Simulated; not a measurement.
IrH(CO)4 (C4HIrO4) was relaxed with PBE-D4 (def2-SVP, def2-SVPD) in these states: charge +1 doublet, charge -1 doublet, neutral singlet, neutral triplet. The geometries follow in no particular order.

In the def2 sets Ir takes a core potential; there is no spin–orbit coupling.

A:

```
atom    x (Å)    y (Å)    z (Å)
 Ir1  -0.1291  -0.1770   0.1049
  H2  -0.3340   0.0787   1.7024
  C3  -0.1242  -0.8936  -1.8036
  O4  -0.1063  -1.2777  -2.8893
  C5   0.8492   1.4505   0.0498
  O6   1.4407   2.4432   0.0268
  C7  -1.9857   0.6662  -0.0499
  O8  -2.9528   0.9821   0.5251
  C9   1.4252  -1.3594   0.7148
 O10   1.9170  -1.9129   1.6192
```

B:

| atom | x (Å) | y (Å) | z (Å) |
| --- | --- | --- | --- |
| Ir1 | 0.0473 | 0.1296 | -0.0072 |
| H2 | 0.6112 | 1.6696 | -0.0935 |
| C3 | -0.6348 | -1.7271 | 0.0958 |
| O4 | -1.0327 | -2.8075 | 0.1552 |
| C5 | 1.5747 | -0.2352 | -1.1585 |
| O6 | 2.4981 | -0.3862 | -1.8397 |
| C7 | -1.5430 | 0.9268 | -0.7982 |
| O8 | -2.4565 | 1.4599 | -1.2680 |
| C9 | 0.3630 | 0.3796 | 1.8978 |
| O10 | 0.5726 | 0.5904 | 3.0163 |

C:

Cartesian coordinates in Å:
```
Ir 0.122 0.303 -0.117
H -0.065 1.720 0.667
C 0.492 -1.339 -1.296
O 0.708 -2.235 -1.966
C -0.859 -0.526 1.345
O -1.439 -0.985 2.217
C 1.902 0.340 0.743
O 2.911 0.413 1.273
C -1.434 0.946 -1.153
O -2.338 1.364 -1.712
```

D:

```xyz
10

Ir   -0.191   -0.220   -0.042
H    -1.467   -0.917   -0.802
C     1.529    0.862    0.886
O     2.016    1.922    0.676
C    -1.365    1.207    0.472
O    -2.131    2.059    0.744
C     0.685   -0.142   -1.746
O     1.164   -0.108   -2.821
C    -0.092   -1.818    1.028
O    -0.149   -2.845    1.605
```

Problem. Judge from the bond lengths which geometry belongs to which state (an estimate).

Solution. A is the neutral triplet (Ir1–C3 2.039 Å, Ir1–C7 2.045 Å, Ir1–C9 2.046 Å); B is the neutral singlet (Ir1–C3 1.981 Å, Ir1–C7 1.947 Å, Ir1–C9 1.947 Å); C is the charge +1 doublet (Ir1–C3 2.055 Å, Ir1–C7 1.977 Å, Ir1–C9 1.977 Å); D is the charge -1 doublet (Ir1–C3 2.234 Å, Ir1–C7 1.918 Å, Ir1–C9 1.926 Å).

At PBE-D4/def2-SVPD the highest occupied level of the relaxed charge -1 doublet lies above zero (up to 0.65 eV). By energy differences its removal costs 0.66 eV (each at its own geometry, to the charge 0 singlet, at PBE0-D4/def2-TZVPD). At PBE0-D4/def2-TZVP a singlet lies 2.62 eV below the neutral triplet.

Wall time of the runs with 10 atoms in the input: PBE-D4/def2-SVP relaxation (3 runs), 8.5 to 70 s each; PBE-D4/def2-SVPD relaxation, 2.7 min. They ran on 4 threads of Intel Xeon Platinum 8259CL. Launch command: `dft run in.yaml --threads 4 --pin off --events-out ev --progress --plain --max-ram 8704MiB`. Each time covers all that its run computed. The hosts were shared, and the program was a development build.
